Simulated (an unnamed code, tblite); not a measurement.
Species of one formula, C$_{6}$H$_{7}$Ga (singlet), each relaxed with PBE-D4/def2-SVP in the unnamed code.

The xTB rows come from tblite. B3LYP takes the VWN-RPA correlation. Correlated methods freeze 15 core orbitals; core or outer-core shells of Ga are correlated, in sets that lack core-valence functions.

Run but left out: HF/STO-3G (A: restricted singlet, unstable in another Hartree–Fock run and untested here); HF/def2-SVP, HF/def2-TZVP (A: restricted singlet, unstable towards broken spin symmetry).

A: At CCSD(T)/def2-SVP, MP2/def2-TZVP the restricted singlet (for correlated methods, its reference) is unstable: a solution with broken spin symmetry lies lower.

Other spin states weren't relaxed.

A: GaH2Ph (C6H7Ga)

B: Ga(C5H4Me) (C6H7Ga)

Q: Estimate which lies lowest at each level, and how far above it the others are (eV).

A: 
```tsv
level	A	B
GFN1-xTB	0.46	0.00
GFN2-xTB	1.37	0.00
PBE-D4/def2-SVP	1.06	0.00
PBE-D4/def2-TZVP	1.08	0.00
r2SCAN-D4/def2-TZVP	0.91	0.00
B97M-V/def2-TZVP	0.69	0.00
r2SCANh-D4/def2-TZVP	0.94	0.00
B3LYP-D4/def2-TZVP	0.81	0.00
PBE0-D4/def2-SVP	1.04	0.00
PBE0-D4/def2-TZVP	1.08	0.00
MP2/def2-SVP	0.93	0.00
MP2/def2-TZVP	1.13	0.00
CCSD/def2-SVP	0.80	0.00
CCSD(T)/def2-SVP	0.83	0.00
```
Point groups (tolerance 0.1 Å): A C2v, B Cs.

Run times (inputs of 14 atoms), wall time on Intel Xeon at 2.6 GHz: CCSD(T)/def2-SVP single point in the unnamed code (2 runs), 21 to 22 s each on 4 threads. Each time covers all that its run computed. The hosts were shared with other jobs. The unnamed code was a development build.
